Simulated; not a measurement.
Neutral rutherfordium, 104 electrons, occupied as [Rn] 5f14 7s2 6f2 (not the ground configuration). Method: Dirac Kohn-Sham, PBEsol, spin-unpolarised, spherical densities, finite nucleus; open shells fill j = l - 1/2 first; Fermi nuclear charge, rms radius 5.95 fm (estimated from 0.836 A^(1/3) + 0.57 fm); computed with a radial shooting solver on a logarithmic mesh with Libxc functionals.

Unscreened Slater integrals over Kohn-Sham orbitals (hartree). Large and small components are both included. Empty in this configuration: 6f7/2.

integral,value
"F0(6f5/2,6f5/2)",0.088377
"F2(6f5/2,6f5/2)",0.045888
"F4(6f5/2,6f5/2)",0.029811
"F0(6f5/2,7s1/2)",0.11484
"G3(6f5/2,7s1/2)",0.0067380
"F0(6f5/2,5f7/2)",0.11604
"F2(6f5/2,5f7/2)",0.0035066
"F4(6f5/2,5f7/2)",0.00063278
"G2(6f5/2,5f7/2)",0.00036670
"G4(6f5/2,5f7/2)",0.00027889
"G6(6f5/2,5f7/2)",0.00021600
"F0(6f5/2,5f5/2)",0.11605
"F2(6f5/2,5f5/2)",0.0033236
"F4(6f5/2,5f5/2)",0.00059190
"G0(6f5/2,5f5/2)",0.00034842
"G2(6f5/2,5f5/2)",0.00035895
"G4(6f5/2,5f5/2)",0.00027171
"F0(6f5/2,6f7/2)",0.088191
"F2(6f5/2,6f7/2)",0.045856
"F4(6f5/2,6f7/2)",0.029806
"G2(6f5/2,6f7/2)",0.045855
"G4(6f5/2,6f7/2)",0.029805
"G6(6f5/2,6f7/2)",0.021784
"F0(7s1/2,7s1/2)",0.31589
"F0(7s1/2,5f7/2)",0.39938
"G3(7s1/2,5f7/2)",0.021428
"F0(7s1/2,5f5/2)",0.40039
"G3(7s1/2,5f5/2)",0.020323
"F0(7s1/2,6f7/2)",0.11417
"G3(7s1/2,6f7/2)",0.0064376
"F0(5f7/2,5f7/2)",0.95424
"F2(5f7/2,5f7/2)",0.47482
"F4(5f7/2,5f7/2)",0.31124
"F6(5f7/2,5f7/2)",0.22910
"F0(5f7/2,5f5/2)",0.96821
"F2(5f7/2,5f5/2)",0.48202
"F4(5f7/2,5f5/2)",0.31616
"G2(5f7/2,5f5/2)",0.48100
"G4(5f7/2,5f5/2)",0.31561
"G6(5f7/2,5f5/2)",0.23243
"F0(5f7/2,6f7/2)",0.11536
"F2(5f7/2,6f7/2)",0.0034488
"F4(5f7/2,6f7/2)",0.00063430
"F6(5f7/2,6f7/2)",0.00031871
"G0(5f7/2,6f7/2)",0.00038774
"G2(5f7/2,6f7/2)",0.00039658
"G4(5f7/2,6f7/2)",0.00029893
"G6(5f7/2,6f7/2)",0.00023094
"F0(5f5/2,5f5/2)",0.98280
"F2(5f5/2,5f5/2)",0.49001
"F4(5f5/2,5f5/2)",0.32173
"F0(5f5/2,6f7/2)",0.11537
"F2(5f5/2,6f7/2)",0.0032721
"F4(5f5/2,6f7/2)",0.00059663
"G2(5f5/2,6f7/2)",0.00039127
"G4(5f5/2,6f7/2)",0.00029320
"G6(5f5/2,6f7/2)",0.00022630
"F0(6f7/2,6f7/2)",0.088006
"F2(6f7/2,6f7/2)",0.045826
"F4(6f7/2,6f7/2)",0.029802
"F6(6f7/2,6f7/2)",0.021785

Cost: the run behind this took 0.33 s on one thread (processor not recorded).
